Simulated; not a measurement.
Consider the formal exchange of groups at the Al–C bond: `C=[C](Cl)[AlH][F]` + `BO` → `O[BH][AlH][F]` + `C=CCl`.

Computed with an electronic-structure code on PBE0-D4/def2-TZVP structures; ΔE is electronic, products minus reactants. CBS: MP2 limit from def2 TZ/QZ plus the TZ coupled-cluster correction, frozen cores. This one scheme is used for every species. DFT in def2-TZVPP. One conformer a species, not always the lowest.

CCSD(T)/CBS gives +12.6 kcal/mol.

Q: Another level gave +12.8 kcal/mol. Which?
A. PBE0-D4/def2-TZVPP
B. r2SCAN0-D4/def2-TZVPP
C. PBE/def2-TZVPP
D. MP2/def2-TZVPP

A: B. r2SCAN0-D4 12.8, PBE0-D4 10.9, MP2/def2-TZVPP 14.6, PBE 9.7 kcal/mol.

Largest T1 diagnostic among the species: 0.014.

From BLYP to BHLYP (50 % exact exchange), in def2-TZVPP and without D4, ΔE moves by +1.3 kcal/mol. Leaving LDA and LC-ωPBE aside and taking each functional with its dispersion term where it has one, the values, not all of them listed here, spread over 2.8 kcal/mol, from PBE-D4 to BHLYP-D4.

CCSD(T)/CBS has its own doubt, a few kJ/mol and more with outer-core shells, so smaller differences from it don't rank the levels.

Wall-clock times of runs on species here (5 to 8 atoms): PBE-D4/def2-TZVPP single point (4 runs), 0.55 to 3.8 s each; PBE0-D4/def2-TZVP vibrational analysis (4 runs), 13 s to 3.4 min each. They ran on 2 to 4 threads of Arm Neoverse V1 or Intel Xeon Platinum 8488C (where recorded). Some hosts were shared, and the program was a development build.
